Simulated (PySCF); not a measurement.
Isomers of C6H10S, one GFN2-xTB conformer each. Single-point energies are computed at PBE0/pcSseg-1 (PySCF, gas phase, no added dispersion term), electronic only.

| SMILES | GFN2-xTB relative energy (kJ/mol) |
| --- | --- |
| C=CCC1CSC1 | 79.6 |
| CC1(C)CCC1=S | 24.7 |
| CS/C=C\C1CC1 | 105.3 |
| C=C(C)CC(C)=S | 72.1 |
| CC(=S)C=C(C)C | 38.5 |
| S[C@H]1[C@@H]2CC[C@H]1C2 | 0.0 |

Conformers: `[CH2:1]=[CH:2][CH2:3][CH:4]1[CH2:5][S:6][CH2:7]1` with C1–C2–C3–C4 -118°, C2–C3–C4–C5 178°, C3–C4–C5–S6 -133°, C4–C5–S6–C7 10°, C5–S6–C7–C4 -10°, C3–C4–C7–S6 133°; `[CH3:1][S:2]/[CH:3]=[CH:4]\[CH:5]1[CH2:6][CH2:7]1` with C1–S2–C3–C4 180°, C3–C4–C5–C6 -145°; `[CH2:1]=[C:2]([CH3:3])[CH2:4][C:5]([CH3:6])=[S:7]` with C1–C2–C4–C5 106°, C2–C4–C5–C6 -63°; `[CH3:1][C:2](=[S:3])[CH:4]=[C:5]([CH3:6])[CH3:7]` with C1–C2–C4–C5 -179°; `[SH:1][C@H:2]1[C@@H:3]2[CH2:4][CH2:5][C@H:6]1[CH2:7]2` with H–S1–C2–C3 -165°.

Q: What does PBE0/pcSseg-1 give for the same structures?

A: 
| SMILES | PBE0/pcSseg-1 E (Eh) | PBE0/pcSseg-1 (kJ/mol) | GFN2-xTB (kJ/mol) | point group |
| --- | --- | --- | --- | --- |
| CC(=S)C=C(C)C | -632.34659 | 0.0 | 38.5 | near Cs |
| CC1(C)CCC1=S | -632.34201 | 12.0 | 24.7 | Cs |
| S[C@H]1[C@@H]2CC[C@H]1C2 | -632.34078 | 15.3 | 0.0 | – |
| C=C(C)CC(C)=S | -632.33828 | 21.8 | 72.1 | C1 |
| C=CCC1CSC1 | -632.32758 | 49.9 | 79.6 | C1 |
| CS/C=C\C1CC1 | -632.32075 | 67.9 | 105.3 | Cs |

GFN2-xTB puts S[C@H]1[C@@H]2CC[C@H]1C2 lowest instead; measured from each level's own lowest isomer, the values differ by up to 50.3 kJ/mol (C=C(C)CC(C)=S: 72.1 against 21.8). As drawn, the lowest has a C=S bond, which the highest lacks; the highest has a three-membered ring, which the lowest lacks. Neighbours about 10 kJ/mol apart or less (CC1(C)CCC1=S and S[C@H]1[C@@H]2CC[C@H]1C2; S[C@H]1[C@@H]2CC[C@H]1C2 and C=C(C)CC(C)=S) can change places with a better method, another conformer or zero-point energy.

Q: Which frontier levels, dipoles and rotational constants go with these structures?

A: 
```
                  SMILES  HOMO (eV, PBE0/pcSseg-1)  LUMO (eV)  dipole (D)       A, B, C (MHz)
           CC(=S)C=C(C)C                     -5.88      -2.14        3.40    3565, 1461, 1057
            CC1(C)CCC1=S                     -6.26      -1.92        2.79    2980, 1842, 1530
S[C@H]1[C@@H]2CC[C@H]1C2                     -6.68       0.72        1.73    4946, 1597, 1563
           C=C(C)CC(C)=S                     -6.28      -2.00        2.51    3649, 1381, 1163
              C=CCC1CSC1                     -6.24       0.17        2.05    5812, 1118, 1005
            CS/C=C\C1CC1                     -5.75       0.45        1.12  7459, 919.4, 879.4
```

Q: As an exercise, what shares would exp(−E/RT) give at 298.15 K from these electronic energies alone (no entropy, no degeneracies)?

A: RT = 2.479 kJ/mol: CC(=S)C=C(C)C 99.0 %, CC1(C)CCC1=S 0.8 %, S[C@H]1[C@@H]2CC[C@H]1C2 0.2 %, C=C(C)CC(C)=S under 0.1 %, C=CCC1CSC1 under 0.1 %, CS/C=C\C1CC1 under 0.1 %.

Run times: 6 timed runs behind this (PBE0/pcSseg-1 NMR shielding; inputs of 17 atoms) took 18 to 84 s of wall time each (median 46 s), on one thread of various Arm Neoverse and Intel Xeon processors (where recorded). Some hosts were shared with other jobs, which can slow a run.
